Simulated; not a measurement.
One start relaxed at several levels (unnamed code in def2-TZVP; correlated levels with the program's default frozen cores; r2SCANh unrestricted, CAM-B3LYP unrestricted, MP2 restricted, CCSD(T) restricted): iminoborane, multiplicity 1.

```xyz
4

B      0.5732    -0.0035     0.0390
N     -0.6482    -0.0282    -0.0328
H      1.6818     0.0578     0.0427
H     -1.6068    -0.0261    -0.0489
```
Charge 0, spin multiplicity 1.

MP2 started from a stationary point reached with r2SCANh/def2-TZVP; CCSD(T) started from a stationary point reached with r2SCANh/def2-TZVP. Bonds are judged by distance (1.2 times the sum of covalent radii, 1.32 for bridging hydrogen, 1.5 where pieces are held stiffly; atoms across a flat four-ring of two O, N, S or halogen bridges, and doubly bridged s-block atoms, are not joined).

```json
[
 {"level": "r2SCANh", "first stationary point": "minimum", "lowering from it (kcal/mol)": "0.0", "final structure": "same bonds", "point group": "C∞v", "B–N bonds (Å)": "1.232", "B–H bonds (Å)": "1.168", "N–H bonds (Å)": "0.990", "lowest mode (cm⁻¹)": "463", "rough cost (core-s, shared machine)": "40"},
 {"level": "CAM-B3LYP", "first stationary point": "minimum", "lowering from it (kcal/mol)": "0.0", "final structure": "same bonds", "point group": "C∞v", "B–N bonds (Å)": "1.228", "B–H bonds (Å)": "1.167", "N–H bonds (Å)": "0.992", "lowest mode (cm⁻¹)": "505", "rough cost (core-s, shared machine)": "40"},
 {"level": "MP2", "first stationary point": "minimum", "lowering from it (kcal/mol)": "0.0", "final structure": "same bonds", "point group": "C∞v", "B–N bonds (Å)": "1.243", "B–H bonds (Å)": "1.169", "N–H bonds (Å)": "0.994", "lowest mode (cm⁻¹)": "446", "rough cost (core-s, shared machine)": "30 (from a pre-relaxed start)"},
 {"level": "CCSD(T)", "first stationary point": "minimum", "lowering from it (kcal/mol)": "0.0", "final structure": "same bonds", "point group": "C∞v", "B–N bonds (Å)": "___", "B–H bonds (Å)": "___", "N–H bonds (Å)": "0.994", "lowest mode (cm⁻¹)": "___", "rough cost (core-s, shared machine)": "200 (from a pre-relaxed start)"}
]
```

### Question
Estimate the withheld CCSD(T) entries.

### Answer

- CCSD(T), B–N bonds (Å): 1.242
- CCSD(T), B–H bonds (Å): 1.173
- CCSD(T), lowest mode (cm⁻¹): 435

No other multiplicity that converged ends lower.
r2SCANh, CAM-B3LYP: At the end point <S²> = 0.00.
